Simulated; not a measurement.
Sr2+, configuration [Ar] 3d10 4s1 4p6 4d1 (not the ground configuration). Calculated with a radial shooting solver on a logarithmic mesh with Libxc functionals: Dirac Kohn-Sham, PBE, spin-unpolarised, spherical densities, finite nucleus; open shells fill j = l - 1/2 first; Fermi nuclear charge, rms radius 4.224 fm.

Normalised radial functions P(r) = r R(r) (large component), r in bohr:

```
   r/bohr * 3d5/2, o 4s1/2, + 4p1/2 (the largest magnitude, 1.42, reaches the edge; | marks zero, & curves that meet)
 0.001748                             &o
 0.002003                             &o
 0.002295                             &o
 0.002629                             &o
 0.003037                             &o
 0.003479                             &o
 0.003986                             & o
 0.004566                             & o
 0.005274                             & o
 0.006042                             & o
 0.006922                             & o
 0.007994                             &  o
 0.009159                             &  o
  0.01049                             &  o
  0.01202                             *+ o
  0.01388                             *+  o
  0.01591                             *+  o
  0.01822                             *+  o
  0.02088                             *+  o
  0.02411                             * + o
  0.02763                             * +o
  0.03165                             * +o
  0.03626                             |*o+
  0.04188                             |& +
  0.04798                             o*  +
  0.05497                            o| * +
  0.06348                           o | *  +
  0.07273                         o   |  * +
  0.08332                        o    |   *+
  0.09546                       o     |    +*
   0.1102                       o     |    +  *
   0.1263                       o     |   +     *
   0.1447                        o    |  +        *
   0.1658                         o   |+             *
   0.1915                            &|                 *
   0.2194                          +  | o                 *
   0.2513                       +     |    o                 *
   0.2903                     +       |       o                *
   0.3325                    +        |        o                 *
    0.381                    +        |         o                *
   0.4365                      +      |        o                *
   0.5041                        +    |    o                   *
   0.5775                            +|o                    *
   0.6617                         o   |  +               *
    0.758                   o         |      +       *
   0.8755               o             |           &
    1.003           o                 |       *      +
    1.149          o                  |     *          +
    1.317           o                 |   *            +
     1.52             o               | *              +
    1.742                o            |*            +
    1.996                   o         *           +
    2.305                       o     *       +
    2.641                         o   *     +
    3.025                           o *   +
    3.466                            o* +
    4.003                             &+
    4.586                             &
    5.254                             &
    6.019                             &
    6.952                             &
    7.964                             &
```

3d5/2: eigenvalue -146.59 eV, 0 radial nodes, <r> = 0.499 bohr, 90 % of the charge inside 0.808 bohr. 4s1/2: eigenvalue -58.108 eV, 3 radial nodes at r = 0.0499, 0.203, 0.593 bohr, <r> = 1.33 bohr, 90 % of the charge inside 1.95 bohr. 4p1/2: eigenvalue -40.347 eV, 2 radial nodes at r = 0.178, 0.603 bohr, <r> = 1.50 bohr, 90 % of the charge inside 2.22 bohr.

Cost: the run behind this needed 0.14 s on one thread (processor not recorded).
